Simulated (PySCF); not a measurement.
A geometry optimisation on `ClB/C=C\[Se-]`.

Method: PBE0-D3(BJ)/def2-SVP geometry optimisation, gas phase (PySCF 2.14.0). Start geometry: GFN2-xTB. The input is one job of a driver script: a line of settings, then coordinates in Å.

Input:
```
{"job": {"xc": "PBE0", "basis": "def2-SVP", "d3": "d3bj", "grid": 1, "kind": "geom"}, "charge": -1, "multiplicity": 1}
Cl    -2.071741     1.239146    -0.039622
B     -1.302826    -0.305995    -0.030732
C      0.185536    -0.531714    -0.002153
C      1.236242     0.338327     0.024405
Se     1.268275     2.168785     0.036239
H     -2.042491    -1.232535    -0.050907
H      0.496134    -1.579132    -0.002476
H      2.239928    -0.087469     0.040682
```

Question: What does the run print?

Answer: 
```
step   0  E = -2963.62158616  max force = 0.026353
step   1  E = -2963.62543257  max force = 0.008715
step   2  E = -2963.62486819  max force = 0.006174
step   3  E = -2963.62558591  max force = 0.006280
step   4  E = -2963.62576119  max force = 0.002311
step   5  E = -2963.62576724  max force = 0.001694
step   6  E = -2963.62579603  max force = 0.000427
step   7  E = -2963.62579655  max force = 0.000037
optimisation converged
```

Energies in Eh; «max force» is the largest Cartesian gradient component in Eh/bohr.

Question: How much energy does the optimisation release, in kJ/mol?

Answer: E(step 0) − E(last step) = 0.004210 Eh, which is 11.1 kJ/mol.

Summary of the converged run: final energy -2963.62580 Eh after 7 steps.

Question: Where do the atoms end?

Answer: 0.062 Å rms from the input after alignment:
```
atom  x, y, z in Å
Cl1   -2.7997    0.9487    0.6099
B2    -1.9509   -0.6342    0.6208
C3    -0.4719   -0.8452    0.6508
C4     0.6242    0.0193    0.6775
Se5    0.7711    1.8378    0.6899
H6    -2.7181   -1.5831    0.6004
H7    -0.1785   -1.9081    0.6516
H8     1.6008   -0.4954    0.6946
```

Hardware: an Intel Xeon Platinum 8375C at 2.90 GHz with one thread (shared host). Cost: 24 s, 0.61 GiB resident at most.
Labels such as C1 count atoms from 1, the log's own numbers from 0.
